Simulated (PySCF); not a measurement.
## Telling settings apart by their effects on PBE0/6-311+G(2d,p) results

PySCF (NMR shieldings with GIAOs, density fitting), isolated neutral molecules in closed-shell states, PBE0-D3(BJ)/def2-SVP geometries kept fixed through all settings. All basis functions are spherical. Starting from PBE0/6-311+G(2d,p), one thing was changed at a time: the basis to STO-3G, the basis to 6-31G*, the basis to def2-TZVP.

Changes against PBE0/6-311+G(2d,p) in 4 molecules:

```csv
molecule,changed to,mean 13C shielding (ppm),mean 1H shielding (ppm),HOMO energy (eV)
C=C(SC)B(F)F,STO-3G,+62.4,+2.05,+3.15
C=C(SC)B(F)F,6-31G*,+14.6,+0.69,+0.23
C=C(SC)B(F)F,def2-TZVP,-0.6,+0.03,+0.03
FB(F)[C@@H]1CCS1,STO-3G,+46.9,+2.65,+3.46
FB(F)[C@@H]1CCS1,6-31G*,+10.2,+0.65,+0.19
FB(F)[C@@H]1CCS1,def2-TZVP,+0.6,+0.03,+0.03
CS/C(BF)=C\F,STO-3G,+66.7,+1.97,+3.34
CS/C(BF)=C\F,6-31G*,+16.1,+0.61,+0.26
CS/C(BF)=C\F,def2-TZVP,-0.5,0.00,+0.05
[SiH3][Si@H]1CN[SiH2]1,STO-3G,+44.9,+3.62,+3.89
[SiH3][Si@H]1CN[SiH2]1,6-31G*,+9.3,+0.65,+0.25
[SiH3][Si@H]1CN[SiH2]1,def2-TZVP,+0.1,-0.01,0.00
```

For `COCB(O)O` the PBE0/6-311+G(2d,p) run gave mean 13C shielding 127.6 ppm, mean 1H shielding 28.32 ppm, HOMO energy -7.08 eV. The changed runs lost their labels:

```
run  mean 13C shielding (ppm)  mean 1H shielding (ppm)  HOMO energy (eV)
  A                     138.0                    28.79             -6.67
  B                     127.0                    28.31             -7.03
  C                     186.4                    30.52             -3.33
```

Task: Which run belongs to which change?

Result: A: 6-31G*; B: def2-TZVP; C: STO-3G.

```csv
run,"change of mean 13C shielding (ppm), here / mean of the others","change of mean 1H shielding (ppm), here / mean of the others","change of HOMO energy (eV), here / mean of the others",next best match
A,+10.4 / +12.6,+0.47 / +0.65,+0.41 / +0.23,def2-TZVP
B,-0.6 / -0.1,-0.01 / +0.01,+0.05 / +0.03,6-31G*
C,+58.8 / +55.2,+2.20 / +2.57,+3.75 / +3.46,6-31G*
```

Each run is given to the change whose mean effect on the other molecules lies nearest, every quantity measured in units of its scatter between molecules.

Task: Would one quantity have been enough? Give each run to the change with the nearest mean effect on that quantity alone.

Result: mean 13C shielding: 3 of 3 runs rightly; mean 1H shielding: 3 of 3 runs rightly; HOMO energy: 3 of 3 runs rightly.

Only sets that this rule tells apart clearly are shown.

Wall-clock times with 12 to 14 atoms in the input: PBE0/STO-3G NMR shielding (5 runs), 3.6 to 4.6 s each; PBE0/6-31G* NMR shielding (5 runs), 7.8 to 11 s each; PBE0/6-311+G(2d,p) NMR shielding (5 runs), 22 to 31 s each; PBE0/def2-TZVP NMR shielding (5 runs), 26 to 40 s each. They ran on one thread of Arm Neoverse N1 or Arm Neoverse V1. Each time covers all that its run computed. The hosts were shared with other jobs.
